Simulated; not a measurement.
The numbers below are computed, except where a source is named.
Cm+, 95 electrons, occupied as [Rn] 5f7 7s2.

Code: a radial shooting solver on a logarithmic mesh with Libxc functionals. Model: scalar-relativistic Kohn-Sham, Slater X-alpha with alpha = 0.919, spin-polarised, spherical densities, finite nucleus; open shells are filled with parallel spins first (spin-orbit coupling, left out, can overturn this in heavy ions); Fermi nuclear charge, rms radius 5.8153 fm.

Energy parts (Ry):
part                    energy
total              -62718.8734
kinetic             75039.5834
electron-nucleus  -159617.7786
Hartree             23202.9923
exchange            -1343.6705

Orbitals (lengths in bohr, moments of r in powers of bohr; r(90%) holds 90 % of the orbital's charge):
[
 {"orbital": "1s up", "occ.": "1", "eigenvalue (Ry)": "-9484.537", "<r>": "0.01279", "<1/r>": "132.7", "<r^2>": "0.0002314", "r(90%)": "0.0238"},
 {"orbital": "1s down", "occ.": "1", "eigenvalue (Ry)": "-9484.537", "<r>": "0.01279", "<1/r>": "132.7", "<r^2>": "0.0002314", "r(90%)": "0.0238"},
 {"orbital": "2s up", "occ.": "1", "eigenvalue (Ry)": "-1808.707", "<r>": "0.05363", "<1/r>": "31.35", "<r^2>": "0.003430", "r(90%)": "0.0839"},
 {"orbital": "2s down", "occ.": "1", "eigenvalue (Ry)": "-1808.702", "<r>": "0.05362", "<1/r>": "31.35", "<r^2>": "0.003430", "r(90%)": "0.0839"},
 {"orbital": "2p up", "occ.": "3", "eigenvalue (Ry)": "-1482.098", "<r>": "0.05054", "<1/r>": "25.57", "<r^2>": "0.003134", "r(90%)": "0.0828"},
 {"orbital": "2p down", "occ.": "3", "eigenvalue (Ry)": "-1482.094", "<r>": "0.05054", "<1/r>": "25.57", "<r^2>": "0.003134", "r(90%)": "0.0828"},
 {"orbital": "3s up", "occ.": "1", "eigenvalue (Ry)": "-465.1671", "<r>": "0.1383", "<1/r>": "11.52", "<r^2>": "0.02194", "r(90%)": "0.203"},
 {"orbital": "3s down", "occ.": "1", "eigenvalue (Ry)": "-465.0762", "<r>": "0.1383", "<1/r>": "11.52", "<r^2>": "0.02194", "r(90%)": "0.203"},
 {"orbital": "3p up", "occ.": "3", "eigenvalue (Ry)": "-375.2639", "<r>": "0.1434", "<1/r>": "9.911", "<r^2>": "0.02389", "r(90%)": "0.215"},
 {"orbital": "3p down", "occ.": "3", "eigenvalue (Ry)": "-375.1695", "<r>": "0.1434", "<1/r>": "9.912", "<r^2>": "0.02389", "r(90%)": "0.215"},
 {"orbital": "3d up", "occ.": "5", "eigenvalue (Ry)": "-302.1079", "<r>": "0.1307", "<1/r>": "9.151", "<r^2>": "0.01994", "r(90%)": "0.202"},
 {"orbital": "3d down", "occ.": "5", "eigenvalue (Ry)": "-302.0318", "<r>": "0.1307", "<1/r>": "9.152", "<r^2>": "0.01994", "r(90%)": "0.202"},
 {"orbital": "4s up", "occ.": "1", "eigenvalue (Ry)": "-122.8146", "<r>": "0.2977", "<1/r>": "5.053", "<r^2>": "0.1000", "r(90%)": "0.425"},
 {"orbital": "4s down", "occ.": "1", "eigenvalue (Ry)": "-122.7480", "<r>": "0.2978", "<1/r>": "5.052", "<r^2>": "0.1000", "r(90%)": "0.425"},
 {"orbital": "4p up", "occ.": "3", "eigenvalue (Ry)": "-93.39246", "<r>": "0.3222", "<1/r>": "4.400", "<r^2>": "0.1178", "r(90%)": "0.465"},
 {"orbital": "4p down", "occ.": "3", "eigenvalue (Ry)": "-93.32985", "<r>": "0.3221", "<1/r>": "4.400", "<r^2>": "0.1178", "r(90%)": "0.465"},
 {"orbital": "4d up", "occ.": "5", "eigenvalue (Ry)": "-65.49166", "<r>": "0.3330", "<1/r>": "3.978", "<r^2>": "0.1275", "r(90%)": "0.492"},
 {"orbital": "4d down", "occ.": "5", "eigenvalue (Ry)": "-65.42220", "<r>": "0.3328", "<1/r>": "3.978", "<r^2>": "0.1273", "r(90%)": "0.491"},
 {"orbital": "4f up", "occ.": "7", "eigenvalue (Ry)": "-36.56153", "<r>": "0.3245", "<1/r>": "3.644", "<r^2>": "0.1226", "r(90%)": "0.500"},
 {"orbital": "4f down", "occ.": "7", "eigenvalue (Ry)": "-36.46442", "<r>": "0.3243", "<1/r>": "3.645", "<r^2>": "0.1224", "r(90%)": "0.499"},
 {"orbital": "5s up", "occ.": "1", "eigenvalue (Ry)": "-28.84362", "<r>": "0.6103", "<1/r>": "2.316", "<r^2>": "0.4162", "r(90%)": "0.860"},
 {"orbital": "5s down", "occ.": "1", "eigenvalue (Ry)": "-28.52297", "<r>": "0.6080", "<1/r>": "2.328", "<r^2>": "0.4131", "r(90%)": "0.857"},
 {"orbital": "5p up", "occ.": "3", "eigenvalue (Ry)": "-19.52033", "<r>": "0.6883", "<1/r>": "1.986", "<r^2>": "0.5314", "r(90%)": "0.978"},
 {"orbital": "5p down", "occ.": "3", "eigenvalue (Ry)": "-19.11982", "<r>": "0.6852", "<1/r>": "1.998", "<r^2>": "0.5268", "r(90%)": "0.973"},
 {"orbital": "5d up", "occ.": "5", "eigenvalue (Ry)": "-10.15160", "<r>": "0.7972", "<1/r>": "1.666", "<r^2>": "0.7208", "r(90%)": "1.16"},
 {"orbital": "5d down", "occ.": "5", "eigenvalue (Ry)": "-9.68280", "<r>": "0.7936", "<1/r>": "1.677", "<r^2>": "0.7152", "r(90%)": "1.15"},
 {"orbital": "5f up", "occ.": "7", "eigenvalue (Ry)": "-1.57527", "<r>": "1.146", "<1/r>": "1.148", "<r^2>": "1.575", "r(90%)": "1.80"},
 {"orbital": "5f down", "occ.": "0", "eigenvalue (Ry)": "-1.10937", "<r>": "1.199", "<1/r>": "1.117", "<r^2>": "1.770", "r(90%)": "1.93"},
 {"orbital": "6s up", "occ.": "1", "eigenvalue (Ry)": "-5.14469", "<r>": "1.318", "<1/r>": "1.007", "<r^2>": "1.937", "r(90%)": "1.87"},
 {"orbital": "6s down", "occ.": "1", "eigenvalue (Ry)": "-4.70391", "<r>": "1.339", "<1/r>": "0.9880", "<r^2>": "2.004", "r(90%)": "1.90"},
 {"orbital": "6p up", "occ.": "3", "eigenvalue (Ry)": "-2.82544", "<r>": "1.617", "<1/r>": "0.8020", "<r^2>": "2.935", "r(90%)": "2.32"},
 {"orbital": "6p down", "occ.": "3", "eigenvalue (Ry)": "-2.49960", "<r>": "1.672", "<1/r>": "0.7718", "<r^2>": "3.147", "r(90%)": "2.42"},
 {"orbital": "7s up", "occ.": "1", "eigenvalue (Ry)": "-0.86739", "<r>": "3.270", "<1/r>": "0.3844", "<r^2>": "11.94", "r(90%)": "4.68"},
 {"orbital": "7s down", "occ.": "1", "eigenvalue (Ry)": "-0.81376", "<r>": "3.417", "<1/r>": "0.3663", "<r^2>": "13.03", "r(90%)": "4.90"}
]

The highest occupied level is 7s down at -11.072 eV. The configuration is held as typed, so some empty levels lie below it. The spin density at the nucleus is 1.8 e/bohr^3 (1s 0.2, 2s -6.4, 3s -29.1, 4s 20.0, 5s -126.7, 6s 106.5, 7s 37.2). Summed over all electrons, <r^2> = 73.68 bohr^2, which gives a Langevin (diamagnetic) susceptibility term of -58.4 x 10^-6 cm^3/mol. For comparison, the ionisation energy in NIST's Atomic Spectra Database is 12.4 eV (semi-empirical). In exact Kohn-Sham theory the highest level is minus the ionisation energy, but local and semilocal functionals leave it too shallow, through self-interaction and a potential that decays too fast; potentials with the right tail come closer. Spin moment in Bohr magnetons: 7. The density falls to 0.001 e/bohr^3 at r = 4.70 bohr. The electron density at the nucleus is 9.651e+06 e/bohr^3 (large components only).

Timing: the run behind this took 0.4 s (wall time) on one thread (processor not recorded).
